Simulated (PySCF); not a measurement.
Harmonic spectrum computed at PBE0 in the def2-TZVP basis family (core potentials from Rb on, PySCF, no spin–orbit coupling):

```json
{"symmetry": "π", "ω (cm⁻¹)": "351", "IR (km/mol, summed over degenerate members)": "34.6"}
{"symmetry": "σ+", "ω (cm⁻¹)": "468", "IR (km/mol, summed over degenerate members)": "1.5"}
{"symmetry": "σ+", "ω (cm⁻¹)": "1988", "IR (km/mol, summed over degenerate members)": "288"}
```

Task: Which molecule gave it? In each, all ligands are bound to the one heavy central atom.
A. POI (singlet)
B. InOI (singlet)
C. IOI (singlet)
D. YOI (singlet)
E. BOI (singlet)

Result: E. It has C∞v symmetry with B–I 2.043 Å, B–O 1.203 Å.

Run times: 5 timed runs behind this (inputs of 3 atoms) took 25 s to 2.1 min of wall time each (median 43 s), on 2 to 4 threads (processor not recorded).
